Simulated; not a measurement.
Computed with an electronic-structure code on PBE0-D4/def2-TZVP structures; ΔE is electronic, products minus reactants. CCSD(T)/CBS adds triple-zeta CCSD(T) − MP2 to the extrapolated MP2 energy (def2 sets, frozen cores). This one scheme is used for every species. Functionals use def2-TZVPP. HSE06 is defined as in plane-wave codes. For Ga outer-core shells are correlated without core-valence functions, which leaves a few kJ/mol of doubt a bond. Scalar relativity is left out up to krypton. One conformer a species, not always the lowest.

Consider the formal hydrolysis of a Ga–C bond: `N#[C][GaH][OH]` + H₂O → `[OH][GaH][OH]` + `C#N`.

Q: Is it downhill or uphill in electronic energy at CCSD(T)/CBS, and by how much? (Estimate.)

A: the program gave: Downhill: ΔE = -0.18 eV.

Q: What do these levels give: BLYP-D4, B97M-V, r2SCAN0-D4, PBE, PBE0, HSE06, CAM-B3LYP, RPA@PBE/def2-TZVPP, MP2/def2-TZVPP, SCS-MP2/def2-TZVPP, CCSD/def2-TZVPP, MP2/CBS(def2)? (Best estimate.)

A: the program gave: BLYP-D4 -0.24, B97M-V -0.22, r2SCAN0-D4 -0.19, PBE -0.21, PBE0 -0.17, HSE06 -0.17, CAM-B3LYP -0.25, RPA@PBE/def2-TZVPP -0.17, MP2/def2-TZVPP -0.19, SCS-MP2/def2-TZVPP -0.20, CCSD/def2-TZVPP -0.18, MP2/CBS(def2) -0.19 eV.

Largest T1 diagnostic among the species: 0.015.

Leaving LDA and LC-ωPBE aside and taking each functional with its dispersion term where it has one, the values, not all of them listed here, spread over 0.09 eV, from BLYP-D4 to HSE06-D4. LDA lies −0.03 eV from PBE without D4. From PBE to PBE0 (25 % exact exchange), in def2-TZVPP and without D4, ΔE moves by +0.04 eV.

Wall-clock times of runs on species here (3 to 6 atoms): BLYP-D4/def2-TZVPP single point (4 runs), 0.2 to 3 s each; r2SCAN0-D4/def2-TZVPP single point (4 runs), 0.4 to 6.5 s each; PBE0-D4/def2-TZVP relaxation (4 runs), 0.8 to 61 s each; PBE0-D4/def2-TZVP vibrational analysis (4 runs), 0.8 s to 2.4 min each. They ran on 2 to 4 threads of AMD EPYC 7R43 or Arm Neoverse V1 (where recorded). Some hosts were shared with other jobs. The program was a development build.
